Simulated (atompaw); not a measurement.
# Building the PAW (atompaw) potential for nickel (LDA (PW92), scalar-relativistic).

```
Element                 : Ni
Generator               : atompaw 4.2.0.5
Type                    : PAW
Functional              : LDA (PW92)
Relativity              : scalar-relativistic
Frozen core             : [Ne] 3s2
Valence charge          : 16
Reference configuration : 3p6 3d8 4s1.5 4p0.5
Partial waves           : 4s (bound): rc 2.10 bohr; 4s channel at 0.15 Ry: rc 2.10 bohr; 3p (bound): rc 1.10 bohr; 4p (bound): rc 2.10 bohr; 3d (bound): rc 1.75 bohr; 3d channel at 0.55 Ry: rc 1.75 bohr
Local potential         : bessel scheme, radius 2.05 bohr
Core correction         : smooth core density matched at 1.05 bohr
Augmentation charge     : sinc compensation charge, radius 1.90 bohr; PAW radius 2.10 bohr; waves and projectors: custom polynom2 7 10 vanderbiltortho
```

All-electron outer shells of the reference configuration (LDA (PW92), scalar-relativistic, ld1.x):

| shell | level (eV) | outermost node (bohr) | outermost maximum (bohr) |
| --- | --- | --- | --- |
| 2p | -845.14 | – | 0.16 |
| 3s | -111.53 | 0.30 | 0.64 |
| 3p | -72.29 | 0.27 | 0.65 |
| 3d | -10.15 | – | 0.63 |
| 4s | -6.53 | 0.92 | 2.18 |
| 4p | -1.85 | 1.00 | 3.06 |

What the tests gave:

* Cutoffs needed: over 300 Ry and over 300 Ry (the cutoffs (Ry, on a coarse ladder) from which the occupation-weighted sum of valence levels, in a spherical-Bessel basis at the reference potential, stays within 10 and 1 mRy of its value at 400 Ry)
* Ghost test: no extra level below or beside the all-electron valence levels (s, p, d, f tested) (spherical-Bessel basis up to 400 Ry, 20 bohr box)
* Lowest eigenvalue of the overlap operator: 0.35 (s channel)
* Overlap eigenvalues printed by atompaw (projector basis): 0.643, 1.4, 4.79, 370, 428, 644
* Share of each valence orbital outside the PAW sphere: 4s 69 %, 3p 0 %, 4p 90 %, 3d 6 %

Generation and tests took about 5.6 s on one core of a shared server CPU.
